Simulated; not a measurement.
Values are calculated unless marked as measured or tabulated.
Task: Species: Bk III. Configuration: [Rn] 5f7 7s2 (not the ground configuration). Level of theory: scalar-relativistic Kohn-Sham, exchange-only B88, spin-unpolarised, spherical densities, finite nucleus; Fermi nuclear charge, rms radius 5.82 fm (estimated from 0.836 A^(1/3) + 0.57 fm) (a radial shooting solver on a logarithmic mesh with Libxc functionals). Some entries of the table are withheld. Estimate them.

orbital  occ.  eigenvalue (eV)  <1/r> (bohr^-1)  <r^2> (bohr^2)
1s          2        -132095.4            135.3       0.0002247
2s          2        -25236.44            31.93        0.003332
2p          6        -20570.18            25.86        0.003068
3s          2        -6499.467            11.71         0.02136
3p          6        -5219.825            10.02         0.02340
3d         10        -4196.077            9.237         0.01958
4s          2              (1)            5.129         0.09742
4p          6        -1308.488              (2)          0.1153
4d         10        -918.9748            4.016          0.1250
4f         14        -517.6291              (3)          0.1202
5s          2        -412.1009            2.357             (4)
5p          6        -279.4578            2.018          0.5163
5d         10        -148.0121            1.693          0.6995
6s          2         -77.8967            1.020           1.886
6p          6         -45.3360           0.8088           2.874
5f          7         -28.0575            1.170           1.524
7s          2         -17.8068           0.4035           10.84

Result: 
(1) 4s eigenvalue (eV): -1725.742
(2) 4p <1/r> (bohr^-1): 4.448
(3) 4f <1/r> (bohr^-1): 3.678
(4) 5s <r^2> (bohr^2): 0.4033

Run time: the calculation behind this took 0.23 s (wall time) on one thread (processor not recorded).
